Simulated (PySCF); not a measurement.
## A single-point calculation

GdCl3(py) (singlet in the valence; each metal's 4f electrons, 7 of them, lie in its core potential, out of spins and levels). PySCF 2.14.0, RKS TPSS, Gd lcecp-1-SVP with ECP53, Cl def2-SVP, N def2-SVP, C def2-SVP, H def2-SVP; non-relativistic Hamiltonian with scalar-relativistic core potentials where named; density fitting; no spin-orbit coupling. Purpose: all atoms moved at random, sigma 0.03 A.

```python
mol = gto.M(atom='''
Gd     0.35503    -0.36889     0.36577
Cl     1.57099     1.41404     1.63455
Cl    -1.47716    -1.60303     1.60613
Cl     1.56533    -1.64588    -1.40923
N     -0.98110     0.98957    -1.01438
C     -1.40279     2.24146    -0.65232
C     -1.37037     0.55267    -2.25862
C     -2.20337     3.13915    -1.35778
C     -2.23558     1.35024    -3.06475
C     -2.68622     2.67259    -2.64726
H     -1.02594     2.54157     0.37113
H     -1.01502    -0.33997    -2.55428
H     -2.51383     4.02620    -0.97454
H     -2.55539     1.00910    -4.05184
H     -3.27818     3.27478    -3.24620''',
    basis={'Gd': 'lcecp-1-SVP', 'Cl': 'def2-SVP', 'N': 'def2-SVP', 'C': 'def2-SVP', 'H': 'def2-SVP'},
    ecp={'Gd': 'lcecp-1-SVP'},
    charge=0, spin=0)
mf = dft.RKS(mol, xc='TPSS')
mf.grids.atom_grid = (50, 194)  # f atoms: unpruned, at least (60, 302)
mf = mf.density_fit()  # fitting sets: Gd AutoAux, Cl def2-universal-JKFIT, N def2-universal-JKFIT, C def2-universal-JKFIT, H def2-universal-JKFIT
mf.conv_tol = 1e-08; mf.max_cycle = 55
mf.kernel(dm0)  # dm0: converged density of the relaxed state
mf.nuc_grad_method().kernel()
```

Run from Python with OMP_NUM_THREADS=4; the lines above give its settings. Where DIIS fails, smearing, a level shift and second-order steps follow.
It took 15 s on 4 threads of Arm Neoverse V2, on a shared host, from an already converged density.

Where do the frontier levels lie, over both spins?

HOMO -6.84 eV, LUMO -3.76 eV. The 4f levels lie in the core potential and are missing.

What are the Mulliken charges and spins?


| atom | charge (e) | spin (e) |
| --- | --- | --- |
| Gd1 | 0.823 | 0.000 |
| Cl2 | -0.357 | 0.000 |
| Cl3 | -0.359 | 0.000 |
| Cl4 | -0.358 | 0.000 |
| N5 | -0.361 | 0.000 |
| C6 | 0.119 | 0.000 |
| C7 | 0.220 | 0.000 |
| C8 | 0.041 | 0.000 |
| C9 | -0.038 | 0.000 |
| C10 | 0.082 | 0.000 |
| H11 | 0.096 | 0.000 |
| H12 | 0.031 | 0.000 |
| H13 | -0.003 | 0.000 |
| H14 | 0.045 | 0.000 |
| H15 | 0.018 | 0.000 |
The spin of the 4f electrons in the core isn't counted.

What forces act on the atoms (eV/Å)?


```
Gd   0.15 -0.60  0.78
Cl   0.19  0.33  0.20
Cl  -0.02  0.00 -0.01
Cl   0.20 -0.23 -0.39
N   -1.23  1.33 -1.86
C    0.93  0.13  2.22
C   -2.23  4.79  1.29
C    0.10 -4.46 -3.45
C   -0.10  1.36  0.59
C    3.18 -2.82  2.86
H   -0.35 -0.18 -0.89
H    1.32 -3.62 -1.27
H   -0.75  3.01  1.40
H    0.08 -0.27 -0.02
H   -1.47  1.23 -1.47
```
Forces carry noise of the integration grid, about 0.01 to 0.03 eV/Å.

How does its energy compare with the relaxed singlet of charge +0 in vacuum?

It lies 0.739 eV higher.

An lcecp potential fixes the number of 4f electrons, so in runs with it no electron can move into or out of that shell.
